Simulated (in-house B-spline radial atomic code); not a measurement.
Inner levels of curium as electrons are removed. A shift is the extra binding of the orbital against the neutral atom ([Rn] 5f7 6d1 7s2). Computed with a B-spline radial code for spherical atoms: non-relativistic Hartree-Fock, average of the configuration, point nuclei.

This level leaves out relativity, spin-orbit splitting included, which matters for heavy ions.

```tsv
ion	configuration	shift of 2s (eV)	shift of 4s (eV)	shift of 3s (eV)	radius of 2s (bohr)	radius of 4s (bohr)	radius of 3s (bohr)	Σ<r²> (bohr²)	change of density at nucleus (bohr⁻³)
Cm25+	[Xe] 4f14 5d3	630.94	603.18	621.44	0.065765	0.34218	0.16292	10.174	84.044
Cm26+	[Xe] 4f14 5d2	673.19	641.65	662.04	0.065764	0.34194	0.1629	9.5316	115.04
Cm27+	[Xe] 4f14 5d1	716.16	680.66	703.29	0.065762	0.34168	0.16287	8.9087	146.93
Cm28+	[Xe] 4f14	759.86	720.2	745.18	0.06576	0.34141	0.16285	8.3043	179.73
Cm29+	[Kr] 4d10 4f14 5s2 5p5	805.21	761.08	788.64	0.065758	0.34114	0.16283	7.7571	216.46
Cm30+	[Kr] 4d10 4f14 5s2 5p4	851.15	802.39	832.61	0.065755	0.34087	0.16281	7.2227	253.98
Cm31+	[Kr] 4d10 4f14 5s2 5p3	897.69	844.11	877.11	0.065753	0.34058	0.16279	6.7008	292.29
Cm32+	[Kr] 4d10 4f14 5s2 5p2	944.82	886.26	922.13	0.06575	0.34028	0.16276	6.1907	331.38
Cm33+	[Kr] 4d10 4f14 5s2 5p1	992.53	928.83	967.66	0.065747	0.33998	0.16274	5.6922	371.25
Cm34+	[Kr] 4d10 4f14 5s2	1040.84	971.81	1013.7	0.065745	0.33967	0.16271	5.2048	411.93
Cm35+	[Kr] 4d10 4f14 5s1	1089.42	1014.67	1060.06	0.065744	0.33979	0.16271	4.7417	-253.18
Cm36+	[Kr] 4d10 4f14	1138.55	1057.92	1106.9	0.065743	0.33958	0.16271	4.2881	-938.85
Cm37+	[Kr] 4d10 4f13	1219.41	1123.84	1186.63	0.065745	0.33815	0.16263	4.1235	-885.17
```

Cost: 14 timed runs behind this took 0.06 to 0.15 s of wall time each (median 0.1 s), on one thread (processor not recorded).
